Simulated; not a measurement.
Calculated with an electronic-structure code (gas phase, PBE0-D4/def2-TZVP geometries, no zero-point term in ΔE). CCSD(T)/CBS adds triple-zeta CCSD(T) − MP2 to the extrapolated MP2 energy (def2 sets, frozen cores). DFT in def2-TZVPP. B3LYP here is the variant with VWN-RPA as its local correlation; programs differ in this. For Ge outer-core shells are correlated without core-valence functions, which leaves a few kJ/mol of doubt a bond. Scalar relativity is left out up to krypton. Each species was taken in one conformer, which may not be the lowest.

Consider the redistribution: `F[SiH2]C[SiH](F)F` + `[ZnH][O][GeH3]` → `F[SiH2][O][ZnH]` + `F[SiH](F)[CH2][GeH3]`.

```csv
level,ΔE (kJ/mol),difference from CCSD(T)/CBS
B3LYP-D4,-90.0,6.1
ωB97M-V,-92.0,4.1
PBE,-83.8,12.3
r2SCAN,-88.8,7.3
PBE0,-89.4,6.7
HF/def2-TZVPP,-97.6,-1.5
CCSD(T)/def2-TZVPP,-94.4,1.7
MP2/def2-QZVPP,-95.0,1.1
HF/CBS(def2),-97.8,-1.7
CCSD/CBS(def2),-98.0,-1.9
CCSD(T)/CBS,-96.1,0
```

Largest T1 diagnostic among the species: 0.016.

In def2-TZVPP, CCSD(T) changes the Hartree–Fock value by +3.2 kJ/mol (the triples alone add +2.0 kJ/mol) and MP2 changes it by +3.6 kJ/mol. From PBE to PBE0 (25 % exact exchange), in def2-TZVPP and without D4, ΔE moves by −5.7 kJ/mol.

CCSD(T)/CBS has its own doubt, a few kJ/mol and more with outer-core shells, so smaller differences from it don't rank the levels.

Wall times of runs on species here (7 to 11 atoms): PBE0-D4/def2-TZVPP single point (4 runs), 2.8 to 6.5 s each on 2 to 4 threads; CCSD(T)/def2-TZVPP single point (2 runs), 7.5 s to 3 min each on 2 to 4 threads, plus one NVIDIA H100 GPU for one of the runs. They ran on various AMD EPYC and Intel Xeon processors. The hosts and some GPUs were shared, and the program was a development build.
